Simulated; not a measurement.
One elementary step

Start structure (SiH3Cl3O, closed shell), relaxed at PBE0-D4/def2-TZVP:

```json
{"atom": "Si1", "x (Å)": "-0.9640", "y (Å)": "0.4488", "z (Å)": "-0.4950"}
{"atom": "H2", "x (Å)": "-1.2996", "y (Å)": "-0.0146", "z (Å)": "0.8515"}
{"atom": "Cl3", "x (Å)": "-0.3259", "y (Å)": "-1.0820", "z (Å)": "-1.6794"}
{"atom": "Cl4", "x (Å)": "-2.6410", "y (Å)": "1.2287", "z (Å)": "-1.3525"}
{"atom": "Cl5", "x (Å)": "0.4440", "y (Å)": "1.9218", "z (Å)": "-0.4536"}
{"atom": "H6", "x (Å)": "1.9399", "y (Å)": "-0.1509", "z (Å)": "1.2303"}
{"atom": "O7", "x (Å)": "1.2575", "y (Å)": "-0.8268", "z (Å)": "1.2345"}
{"atom": "H8", "x (Å)": "1.5890", "y (Å)": "-1.5249", "z (Å)": "0.6643"}
```

The step: SiHCl₃ ([Cl][SiH]([Cl])[Cl]) + H₂O → SiHCl₃O ([OH][Si]([Cl])([Cl])[Cl]) + H₂; bonds formed: Si1–O7, H2–H6; bonds broken: Si1–H2, H6–O7. Basis: def2-TZVPP and def2-QZVPP; cores frozen in the correlated methods. Extrapolation: Hartree–Fock as exp(−7.88 √X), correlation as X^−2.97. Energies below are by CCSD(T) at an estimated basis limit (MP2 extrapolated from triple and quadruple zeta, plus CCSD(T) − MP2 in triple zeta).

(1) What are the electronic barrier and the energy of the step, from the start structure to the end structure? (To be estimated.)

No T1 diagnostic of these runs exceeds 0.011.

## Answers

(1) Computed: Barrier 168.1 kJ/mol; step energy -72.9 kJ/mol (downhill); reverse barrier, their difference, 241.0 kJ/mol. Barrier and step energy count from the start structure, the reverse barrier from the end structure.

The saddle point: One imaginary mode of 1338i cm⁻¹.
| pair | start (Å) | saddle (Å) | end (Å) |
| --- | --- | --- | --- |
| Si1–O7 | 3.09 | 1.80 | 1.62 |
| H2–H6 | 3.26 | 1.13 | 0.75 |
| Si1–H2 | 1.46 | 1.67 | 4.10 |
| H6–O7 | 0.96 | 1.14 | 2.80 |

Zero-point energy (harmonic, PBE0-D4): ZPE is 97.8 kJ/mol at the start and 91.5 kJ/mol at the saddle, so the barrier goes from 168.1 to 161.8 kJ/mol.

Labels in which every atom is bracketed show which atoms are joined, not bond orders.

For scale, one of the runs: CCSD(T)/def2-TZVPP, 241 basis functions, launched by `dft run in.yaml --threads 8 --pin off --events-out ev --progress --plain --max-ram 19148MiB`. Hardware: 8 CPU threads of an AMD EPYC 7B13, shared host. Wall time 48 s; peak host memory 4.3 GiB.
